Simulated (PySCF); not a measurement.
Input for PySCF:
```python
from pyscf import gto, scf, dft

mol = gto.Mole()
mol.atom = '''
    F     0.872378   -0.429874    1.546516
    Si    0.372072    0.027600    0.275325
    Cl    1.483407   -0.930020   -1.179642
    Cl    0.890759    2.098861    0.142581
    O    -0.935017   -0.076209   -0.034074
    Si   -2.599324   -0.851178    0.145775
    H    -2.443100   -2.043311   -0.595555
    H    -3.359237    0.301659   -0.724436
    H    -3.071108   -0.862697    1.625793
'''
mol.basis = 'sto-3g'
mol.charge = 0
mol.spin = 0
mol.verbose = 4
mol.build()

mf = dft.RKS(mol)
mf.xc = 'r2scan'
mf.kernel()
g = mf.nuc_grad_method()
grad = g.kernel()
```

### Question
What total energy does R2SCAN/STO-3G, gradient in PySCF give?

### Answer
-1656.9526 Eh

### Question
What is the computed number of basis functions (R2SCAN/STO-3G, gradient)?

### Answer
49

### Question
Estimate the HOMO energy that R2SCAN/STO-3G, gradient returns for this input.

### Answer
-4.68 eV

### Question
What is the computed nuclear repulsion energy (R2SCAN/STO-3G, gradient)?

### Answer
559.1507 Eh

### Question
Predict the dipole moment from R2SCAN/STO-3G, gradient.

### Answer
7.31 D
